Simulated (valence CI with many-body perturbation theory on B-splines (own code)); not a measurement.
## E1 transitions of Rf⁸⁹⁺

Level of theory: valence CI with perturbative core correlation (CI+MBPT): five valence electrons over a frozen Dirac-Fock core [Ne], a basis of 11 s, 11 p, 10 d, 8 f, 5 g, 2 h functions for each j, with the one-electron correlation potential Σ1, the two-electron term Σ2, the three-electron term Σ3, Breit, model QED; selected CI, second order for the rest, scaled by the run's own slope (own B-spline code, finite nucleus).

The last digits are not significant, and no measured levels were compared; by estimate large intervals hold to a few tenths of a per cent, small ones and those within an open d or f shell to about a per cent. Among the levels kept, up to 3600 cm⁻¹ of a level comes from second order outside the variational space, and about a tenth of that is noise between levels of different J, which matters for small intervals.

Lines 1 to 50 of 574 in falling wavelength, among levels below 42273 × 10³ cm⁻¹, chosen from the strongest by gf and those to the six lowest levels. Wavelengths and rates use the calculated energies. Electric multipoles are in the length gauge, E1 and E2 with the static RPA response of the core. Weak lines are less certain than strong ones. Lines between different terms over intervals too small for the method are left out, as are lines whose strength nearly cancels. The highest levels of a list are the least certain.

Levels are named by their leading jj configuration (3d3/2^4 stands for four electrons in 3d with j = 3/2), which in mixed levels can hold well under half, so a name can repeat and another be missing. Letters in brackets count levels of one name in rising energy.

```tsv
λ vac (nm)	Upper	Lower	A (s⁻¹)	log gf	Branch %
4.902	(3s 3p1/2^2 3d3/2 3d5/2) J=9/2	(3s^2 3p1/2 3d3/2 3d5/2) J=7/2 [b]	2.55e+10	-1.04	1.2
4.594	(3s 3p1/2 3p3/2^2 3d3/2) J=9/2	(3s^2 3p3/2^2 3d3/2) J=7/2	3.26e+10	-0.99	0.2
4.463	(3s 3p1/2 3p3/2 3d3/2^2) J=7/2 [b]	(3s^2 3p3/2 3d3/2^2) J=7/2	3.23e+10	-1.11	0.0
4.256	(3s 3p1/2^2 3p3/2 3d5/2) J=9/2	(3s^2 3p1/2 3p3/2 3d5/2) J=9/2	3.02e+10	-1.09	29.3
4.214	(3s 3p1/2^2 3p3/2^2) J=5/2	(3s^2 3p1/2 3p3/2^2) J=5/2	2.50e+10	-1.40	0.3
4.208	(3s 3p1/2 3p3/2^2 3d5/2) J=11/2	(3s^2 3p3/2^2 3d5/2) J=9/2	5.30e+10	-0.77	0.5
4.147	(3s 3p1/2 3p3/2^2 3d5/2) J=9/2 [b]	(3s^2 3p3/2^2 3d5/2) J=7/2	5.32e+10	-0.86	0.4
4.143	(3s^2 3p1/2 3p3/2 3d3/2) J=3/2 [a]	(3s^2 3p1/2 3p3/2^2) J=1/2	5.15e+08	-3.28	0.0
4.110	(3s 3p1/2 3p3/2^2 3d5/2) J=7/2 [e]	(3s^2 3p3/2^2 3d5/2) J=5/2 [b]	4.95e+10	-1.00	0.1
4.088	(3s 3p1/2^2 3d5/2^2) J=9/2	(3s^2 3p1/2 3d5/2^2) J=9/2	4.52e+10	-0.95	1.2
4.077	(3s 3p1/2 3p3/2^3) J=5/2	(3s^2 3p3/2^3) J=3/2	5.14e+10	-1.11	0.2
4.038	(3p1/2^2 3p3/2^2 3d3/2) J=7/2	(3s 3p1/2 3p3/2^2 3d3/2) J=7/2 [c]	4.02e+10	-1.10	0.1
4.012	(3s 3p1/2^2 3p3/2 3d5/2) J=9/2	(3s^2 3p1/2 3p3/2 3d5/2) J=7/2 [a]	6.55e+10	-0.80	63.5
4.005	(3s 3p1/2^2 3d5/2^2) J=9/2	(3s^2 3p1/2 3d5/2^2) J=7/2	8.44e+10	-0.69	2.3
4.001	(3s 3p1/2^2 3p3/2^2) J=5/2	(3s^2 3p1/2 3p3/2^2) J=3/2	4.64e+10	-1.18	0.6
3.977	(3s^2 3p1/2 3p3/2 3d3/2) J=1/2 [a]	(3s^2 3p1/2 3p3/2^2) J=1/2	3.61e+10	-1.77	0.5
3.973	(3s 3p1/2^2 3d5/2^2) J=5/2	(3s^2 3p1/2 3d5/2^2) J=5/2	6.08e+10	-1.06	1.5
3.958	(3s 3p1/2^2 3p3/2 3d3/2) J=7/2	(3s^2 3p1/2 3p3/2 3d3/2) J=7/2	4.44e+10	-1.08	17.7
3.932	(3s 3p1/2^2 3d3/2 3d5/2) J=7/2 [a]	(3s^2 3p1/2 3d3/2 3d5/2) J=7/2 [a]	5.68e+10	-0.98	3.0
3.929	(3s 3p1/2^2 3d5/2^2) J=5/2	(3s^2 3p1/2 3d5/2^2) J=3/2	7.30e+10	-0.99	1.8
3.925	(3s 3p1/2^2 3p3/2 3d5/2) J=5/2	(3s^2 3p1/2 3p3/2 3d5/2) J=3/2 [a]	6.17e+10	-1.07	0.9
3.907	(3s 3p1/2^2 3d3/2 3d5/2) J=7/2 [a]	(3s^2 3p1/2 3d3/2 3d5/2) J=5/2 [a]	5.61e+10	-0.99	2.9
3.877	(3s^2 3p1/2 3p3/2 3d3/2) J=1/2 [b]	(3s^2 3p1/2 3p3/2^2) J=1/2	6.61e+10	-1.53	2.8
3.863	(3s 3p1/2 3p3/2^2 3d3/2) J=7/2 [c]	(3s^2 3p3/2^2 3d3/2) J=7/2	6.24e+10	-0.95	0.1
3.849	(3s^2 3p1/2 3p3/2 3d3/2) J=3/2 [b]	(3s^2 3p1/2 3p3/2^2) J=1/2	7.57e+09	-2.17	0.1
3.844	(3s 3p1/2^2 3d3/2 3d5/2) J=9/2	(3s^2 3p1/2 3d3/2 3d5/2) J=9/2	5.74e+10	-0.90	2.7
3.825	(3s^2 3p1/2 3p3/2 3d3/2) J=3/2 [a]	(3s^2 3p1/2 3p3/2^2) J=5/2	3.52e+10	-1.51	0.6
3.779	(3s 3p1/2^2 3p3/2 3d5/2) J=3/2 [a]	(3s^2 3p1/2 3p3/2 3d5/2) J=5/2 [a]	7.90e+10	-1.17	1.4
3.778	(3s 3p1/2^2 3d3/2^2) J=3/2	(3s^2 3p1/2 3d3/2^2) J=5/2	1.14e+11	-1.01	59.1
3.756	(3s 3p1/2 3p3/2^2 3d5/2) J=5/2 [f]	(3s^2 3p3/2^2 3d5/2) J=5/2 [b]	5.14e+10	-1.19	0.1
3.742	(3s 3p1/2 3p3/2^2 3d5/2) J=7/2 [b]	(3s^2 3p3/2^2 3d5/2) J=7/2	4.93e+10	-1.08	0.3
3.737	(3s 3p1/2^2 3d5/2^2) J=3/2	(3s^2 3p1/2 3d5/2^2) J=5/2	1.13e+11	-1.03	2.7
3.697	(3s^2 3p1/2 3p3/2 3d3/2) J=5/2 [a]	(3s^2 3p1/2 3p3/2^2) J=5/2	2.33e+10	-1.54	38.2
3.684	(3s 3p1/2^2 3d3/2 3d5/2) J=7/2 [b]	(3s^2 3p1/2 3d3/2 3d5/2) J=9/2	1.02e+11	-0.78	4.8
3.676	(3s 3p1/2^2 3d5/2^2) J=7/2	(3s^2 3p1/2 3d5/2^2) J=9/2	1.10e+11	-0.75	2.9
3.674	(3s^2 3p1/2 3d3/2^2) J=5/2	(3s^2 3p1/2 3p3/2 3d3/2) J=7/2	8.44e+10	-0.99	1.8
3.668	(3s^2 3p1/2 3d3/2 3d5/2) J=5/2 [b]	(3s^2 3p1/2 3p3/2 3d5/2) J=7/2 [b]	8.67e+10	-0.98	1.1
3.650	(3s 3p1/2 3p3/2^2 3d5/2) J=9/2 [c]	(3s^2 3p3/2^2 3d5/2) J=9/2	6.56e+10	-0.88	0.2
3.648	(3s^2 3p1/2 3p3/2 3d3/2) J=3/2 [a]	(3s^2 3p1/2 3p3/2^2) J=3/2	4.07e+10	-1.49	0.6
3.631	(3s 3p1/2 3p3/2^2 3d3/2) J=3/2 [b]	(3s 3p1/2 3p3/2^3) J=5/2	9.45e+10	-1.13	0.3
3.619	(3s 3p1/2 3p3/2^2 3d5/2) J=7/2 [c]	(3s^2 3p3/2^2 3d5/2) J=9/2	6.95e+10	-0.96	0.3
3.609	(3s 3p1/2^2 3d5/2^2) J=7/2	(3s^2 3p1/2 3d5/2^2) J=7/2	4.06e+10	-1.20	1.1
3.604	(3p1/2^2 3p3/2^2 3d3/2) J=5/2	(3s 3p1/2 3p3/2^2 3d3/2) J=7/2 [b]	7.30e+10	-1.07	0.1
3.572	(3s^2 3p1/2 3p3/2 3d3/2) J=3/2 [b]	(3s^2 3p1/2 3p3/2^2) J=5/2	8.67e+10	-1.18	1.0
3.555	(3s 3p1/2 3p3/2^2 3d5/2) J=5/2 [c]	(3s^2 3p3/2^2 3d5/2) J=7/2	6.43e+10	-1.14	0.2
3.553	(3s 3p1/2^2 3p3/2 3d5/2) J=7/2 [b]	(3s^2 3p1/2 3p3/2 3d5/2) J=9/2	9.36e+10	-0.85	0.5
3.550	(3s 3p1/2 3p3/2^2 3d3/2) J=5/2 [e]	(3s^2 3p3/2^2 3d3/2) J=7/2	9.04e+10	-0.99	0.1
3.532	(3s^2 3p1/2 3p3/2 3d3/2) J=5/2 [a]	(3s^2 3p1/2 3p3/2^2) J=3/2	1.87e+09	-2.68	3.1
3.520	(3s^2 3p1/2 3p3/2 3d3/2) J=7/2	(3s^2 3p1/2 3p3/2^2) J=5/2	6.50e+09	-2.02	62.1
3.518	(3s^2 3p1/2 3p3/2 3d3/2) J=1/2 [a]	(3s^2 3p1/2 3p3/2^2) J=3/2	6.19e+08	-3.64	0.0
```

(1) How does gf follow from A for the line at 3.553 nm?

Results:

(1) gf = 1.4992 × (2J+1)_upper × A / σ², with σ = 2814394 cm⁻¹ and 2J+1 = 8: gf = 0.142.

Timing: a run of the calculation behind this took 2.4 min of wall time on one thread of Arm Neoverse V2. The host was shared, so the time is rough.
